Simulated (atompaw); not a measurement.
# What one change does to a pseudopotential (protactinium (Pa), PAW (atompaw))

```
Element                 : protactinium (Pa)
Generator               : atompaw 4.2.0.5
Type                    : PAW
Functional              : PBE
Relativity              : scalar-relativistic
Frozen core             : [Xe] 4f14 5d10
Valence charge          : 13
Reference configuration : 5f2 6s2 6p6 6d1 7s1.75 7p0.25
Partial waves           : 6s (bound): rc 1.95 bohr; 7s (bound): rc 3.00 bohr; 6p (bound): rc 2.35 bohr; 7p (bound): rc 2.90 bohr; 6d (bound): rc 3.00 bohr; 6d channel at 0.2 Ry: rc 3.00 bohr; 5f (bound): rc 1.15 bohr; 5f channel at 0.2 Ry: rc 3.00 bohr
Local potential         : troulliermartins scheme with l = 4 at 0 Ry, radius 2.80 bohr
Core correction         : smooth core density matched at 1.55 bohr
Augmentation charge     : sinc compensation charge, radius 2.65 bohr; PAW radius 3.00 bohr; waves and projectors: custom rrkj gramschmidtortho
```

All-electron outer shells of the reference configuration (PBE, scalar-relativistic, ld1.x):

```json
{"shell": "5p", "level (eV)": "-197.26", "outermost node (bohr)": "0.41", "outermost maximum (bohr)": "0.71"}
{"shell": "5d", "level (eV)": "-93.45", "outermost node (bohr)": "0.43", "outermost maximum (bohr)": "0.82"}
{"shell": "6s", "level (eV)": "-46.03", "outermost node (bohr)": "0.80", "outermost maximum (bohr)": "1.39"}
{"shell": "6p", "level (eV)": "-22.75", "outermost node (bohr)": "0.91", "outermost maximum (bohr)": "1.65"}
{"shell": "7s", "level (eV)": "-4.38", "outermost node (bohr)": "1.79", "outermost maximum (bohr)": "3.54"}
{"shell": "5f", "level (eV)": "-2.69", "outermost node (bohr)": "0.45", "outermost maximum (bohr)": "1.11"}
{"shell": "6d", "level (eV)": "-2.64", "outermost node (bohr)": "1.10", "outermost maximum (bohr)": "2.46"}
{"shell": "7p", "level (eV)": "-1.34", "outermost node (bohr)": "2.27", "outermost maximum (bohr)": "5.02"}
```

Change: all radii scaled by about 1.18 (s 2.30, p 2.78, d 3.54, f 1.36 bohr); local potential troulliermartins scheme with l = 4 at 0 Ry, radius 3.30 bohr; augmentation sinc compensation charge, radius 3.14 bohr; PAW radius 3.54 bohr; waves and projectors: custom rrkj gramschmidtortho; core correction smooth core density matched at 1.84 bohr.

Cutoffs: the cutoffs (Ry, on a coarse ladder) from which the occupation-weighted sum of valence levels, in a spherical-Bessel basis at the reference potential, stays within 10 and 1 mRy of its value at 400 Ry; they do not see the model core or the augmentation charge, which bear on the density cutoff.

Question: What does the change do?

Answer: The potential gets softer (90 Ry and 160 Ry → 70 Ry and 110 Ry); neither file shows a bound ghost. A larger radius leaves more room for a smooth pseudo-wave, so fewer plane waves are needed.

```tsv
quantity	base	changed
cutoff, loose	90 Ry	70 Ry
cutoff, tight	160 Ry	110 Ry
loose cutoff by channel (10 mRy a level)	s 10 Ry, p 10 Ry, d 8 Ry, f 90 Ry	s 8 Ry, p 8 Ry, d 6 Ry, f 70 Ry
bound ghosts	none	none
lowest overlap eigenvalue by channel	s 0.36, p 0.11, d 0.93, f 0.34	s 0.29, p 0.54, d 0.69, f 0.19
```

 The cutoffs see the waves, projectors and local potential, not the compensation charge or the core.

Two timed runs behind this needed 11 s of wall time each, on one thread (processor not recorded).
